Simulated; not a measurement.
Md51+, configuration [Kr] 4d10 4f4. Method: scalar-relativistic Kohn-Sham, LDA (Slater exchange, VWN5 correlation), spin-polarised, spherical densities, finite nucleus; open shells are filled with parallel spins first (spin-orbit coupling, left out, can overturn this in heavy ions); Fermi nuclear charge, rms radius 5.89 fm (estimated from 0.836 A^(1/3) + 0.57 fm); computed with a radial shooting solver on a logarithmic mesh with Libxc functionals.

Normalised radial functions P(r) = r R(r), r in bohr:

r,4s down,4p down,4d up
0.001021,0.4225,0.0181,0.0001
0.001287,0.4771,0.0259,0.0002
0.001637,0.5350,0.0376,0.0004
0.002081,0.5908,0.0545,0.0007
0.002645,0.6394,0.0785,0.0013
0.003362,0.6731,0.1127,0.0025
0.004274,0.6815,0.1604,0.0047
0.00539,0.6531,0.2236,0.0085
0.006853,0.5707,0.3108,0.0156
0.008711,0.4194,0.4235,0.0286
0.01107,0.1892,0.5616,0.0517
0.01408,-0.1160,0.7169,0.0918
0.0179,-0.4668,0.8679,0.1594
0.02257,-0.7858,0.9705,0.2638
0.02869,-0.9886,0.9694,0.4267
0.03648,-0.9309,0.7833,0.6541
0.04637,-0.5139,0.3552,0.9337
0.05895,0.2283,-0.2902,1.2092
0.07494,1.0357,-0.9776,1.3619
0.09526,1.4423,-1.3700,1.2220
0.1201,1.0471,-1.1269,0.6730
0.1527,-0.1790,-0.1339,-0.3004
0.1942,-1.6041,1.2079,-1.3838
0.2468,-2.3296,2.1249,-2.0732
0.3138,-1.9961,2.0947,-2.0199
0.3989,-1.1036,1.3427,-1.3648
0.503,-0.3992,0.5730,-0.6413
0.6395,-0.0812,0.1429,-0.1848
0.8129,-0.0084,0.0190,-0.0298

4s down: eigenvalue -4160.3 eV, 3 radial nodes at r = 0.0129, 0.0551, 0.148 bohr, <r> = 0.263 bohr, 90 % of the charge inside 0.374 bohr. 4p down: eigenvalue -3622.6 eV, 2 radial nodes at r = 0.0533, 0.157 bohr, <r> = 0.283 bohr, 90 % of the charge inside 0.405 bohr. 4d up: eigenvalue -3185.7 eV, 1 radial node at r = 0.143 bohr, <r> = 0.284 bohr, 90 % of the charge inside 0.415 bohr.

The calculation behind this took 0.2 s on one thread (processor not recorded).
